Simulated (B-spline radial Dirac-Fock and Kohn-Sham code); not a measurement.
**Two-hole binding energies of Th**

System: neutral thorium, [Rn] 6d2 7s1 7p1 (an excited configuration).

Level of theory: Dirac-Fock energy differences between relaxed states, corrected for Breit and QED terms; a radial finite-basis atomic code. U is the two-hole binding energy less the two single-hole energies, the effective repulsion of the holes after relaxation. Each two-hole energy is an average over J within one jj subconfiguration.

| holes | E(a) (eV) | E(b) (eV) | E(ab) (eV) | U (eV) |
| --- | --- | --- | --- | --- |
| 1s⁻¹ 2p3/2⁻¹ | 109652.1 | 16309.9 | 126395.9 | 433.8 |
| 2s⁻² | 20487.5 | 20487.5 | 41281.1 | 306.2 |
| 2p1/2⁻¹ 2p3/2⁻¹ | 19702.5 | 16309.9 | 36336.0 | 323.7 |
| 2p3/2⁻² | 16309.9 | 16309.9 | 32920.8 | 301.0 |
| 2s⁻¹ 3p1/2⁻¹ | 20487.5 | 4847.6 | 25467.5 | 132.4 |
| 2s⁻¹ 3d3/2⁻¹ | 20487.5 | 3502.8 | 24122.4 | 132.1 |
| 2s⁻¹ 3d5/2⁻¹ | 20487.5 | 3344.2 | ? | ? |
| 2p3/2⁻¹ 3s⁻¹ | 16309.9 | 5201.3 | 21632.2 | 121.0 |
| 2p3/2⁻¹ 3d5/2⁻¹ | 16309.9 | 3344.2 | 19777.5 | 123.4 |
| 3d3/2⁻¹ 3d5/2⁻¹ | 3502.8 | 3344.2 | 6945.3 | 98.2 |
| 4d3/2⁻¹ 4d5/2⁻¹ | 728.8 | 691.1 | 1456.3 | 36.4 |
| 4d5/2⁻² | 691.1 | 691.1 | 1417.7 | 35.6 |
| 4f5/2⁻² | 354.6 | 354.6 | 745.8 | 36.5 |
| 5d3/2⁻¹ 5d5/2⁻¹ | 104.2 | 97.35 | 217.9 | 16.3 |

Question: Give the missing two-hole energy and U.

Answer: E(ab) = 23956.9 eV and U = 125.2 eV.

Values without a named source are computed, but for edge energies of neutral atoms, which are taken from tables.
